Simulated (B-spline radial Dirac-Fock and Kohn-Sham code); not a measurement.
Scattering functions of Rh¹⁵⁺

System: Rh¹⁵⁺ in the configuration [Ar] 3d10 4s2.

Input of the calculation (task.json; shells as n, l, electrons):

```json
{"items": [{
  "Z": 45,
  "q": 15,
  "cfg": [[1, 0, 2], [2, 0, 2], [2, 1, 6], [3, 0, 2], [3, 1, 6], [3, 2, 10], [4, 0, 2]],
  "A": 103,
  "rrms": 4.4945,
  "do": ["scatter"],
  "s": [0.0, 0.03, 0.04, 0.05, 0.07, 0.09, 0.11, 0.14, 0.19, 0.24, 0.31, 0.4, 0.52, 0.68, 0.87, 1.13, 1.46, 1.89, 2.45, 3.16, 4.09, 5.28, 6.83],
  "pz": [0, 0.1, 0.14, 0.2, 0.29, 0.41, 0.59, 0.84, 1.2, 1.7, 2.4, 3.5, 4.9, 7.0, 10.0, 14.0, 20.0, 29.0, 41.0, 59.0, 84.0],
  "hv_scatter": [1000, 2000, 10000, 17479.3, 30000, 100000, 500000, 1000000]
}]}
```

Launch: `python xray_run.py task.json out`

Calculated with a B-spline atomic structure program, using Dirac-Fock densities. f₀ is the Fourier transform of the spherical electron density, S the Waller-Hartree incoherent function, and s = sin θ/λ.

```csv
s (Å⁻¹),f₀,S
0,30.000,0.000
0.03,29.969,0.039
0.04,29.944,0.069
0.05,29.913,0.107
0.07,29.829,0.208
0.09,29.719,0.340
0.11,29.583,0.501
0.14,29.330,0.791
0.19,28.792,1.381
0.24,28.121,2.063
0.31,27.004,3.092
0.4,25.351,4.429
0.52,22.966,6.147
0.68,19.794,8.377
0.87,16.364,10.937
1.13,12.499,13.997
1.46,9.063,17.100
1.89,6.642,20.135
2.45,5.243,22.806
3.16,4.102,24.989
4.09,2.833,26.731
5.28,1.832,27.901
6.83,1.296,28.655
```

f₀ starts at the number of electrons, 30, and has fallen to half at s ≈ 0.96 Å⁻¹. The sum of ⟨r²⟩ over the electrons is 4.753 bohr².
